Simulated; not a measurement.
Reactions of C₂H₁₀BNSi, SMILES `CBNC[SiH3]`.

Isolated molecules relaxed with PBE0-D4/def2-TZVP; ΔE leaves out vibrations. CCSD(T)/CBS is the MP2 limit (def2-TZVPP, def2-QZVPP) plus CCSD(T) − MP2 in def2-TZVPP, frozen cores. This one scheme is used for every species. For Se outer-core shells are correlated without core-valence functions, which leaves a few kJ/mol of doubt a bond. Scalar relativity is left out up to krypton. Each species was taken in one conformer, which may not be the lowest. Close contacts that the SMILES don't draw, and that count in the energies: H···Al 1.95 Å in `CB[NH][AlH2]`.

```tsv
reaction	CCSD(T)/CBS(def2) (kJ/mol)
`CBNC[SiH3]` + `[NH2][AlH2]` → `CB[NH][AlH2]` + `NC[SiH3]`	32
`CBNC[SiH3]` + `[SiH3]C1=CN1` → `[SiH3]C1=CN1[SiH3]` + `CBNC`	?
`CBNC[SiH3]` + CH₃NH₂ → `CBNC` + `NC[SiH3]`	-1
`CBNC[SiH3]` + `OCS` → `OCSC[SiH3]` + `CBN`	-54
`CBNC[SiH3]` + `OB(O)Cl` → `OB(Cl)O[SiH3]` + `CBNC`	-104
`CBNC[SiH3]` + CH₃SH → `CS[SiH3]` + `CBNC`	-71
`CBNC[SiH3]` + `C[SiH2]C` → `CBC[SiH2]C` + `NC[SiH3]`	?
`CBNC[SiH3]` + `C#CC[SiH3]` → `C#CC([SiH3])[SiH3]` + `CBNC`	-21
`CBNC[SiH3]` + `[SiH3][SeH]` → `[SiH3]C[Se][SiH3]` + `CBN`	-39
`CBNC[SiH3]` + `N=C=C(O)F` → `OC(F)=C=N[SiH3]` + `CBNC`	?
```

Problem. Fill in the missing values. (Best estimate.)

Solution. The calculation gave: `CBNC[SiH3]` + `[SiH3]C1=CN1` → `[SiH3]C1=CN1[SiH3]` + `CBNC`: -40.9 kJ/mol; `CBNC[SiH3]` + `C[SiH2]C` → `CBC[SiH2]C` + `NC[SiH3]`: +127.6 kJ/mol; `CBNC[SiH3]` + `N=C=C(O)F` → `OC(F)=C=N[SiH3]` + `CBNC`: -64.0 kJ/mol.

Largest T1 diagnostic: 0.014, for `N=C=C(O)F`.

Wall-clock times of runs on species here (6 to 16 atoms): PBE0-D4/def2-TZVPP single point (23 runs), 0.35 to 10 s each; PBE0-D4/def2-TZVP relaxation (23 runs), 2.7 to 71 s each; CCSD(T)/def2-QZVPP single point (2 runs), 14 to 77 s each; PBE0-D4/def2-TZVP vibrational analysis (17 runs), 7.5 s to 4 min each. They ran on 2 to 4 threads of various AMD EPYC, Arm Neoverse and Intel Xeon processors (where recorded). Some hosts were shared with other jobs. The program was a development build.
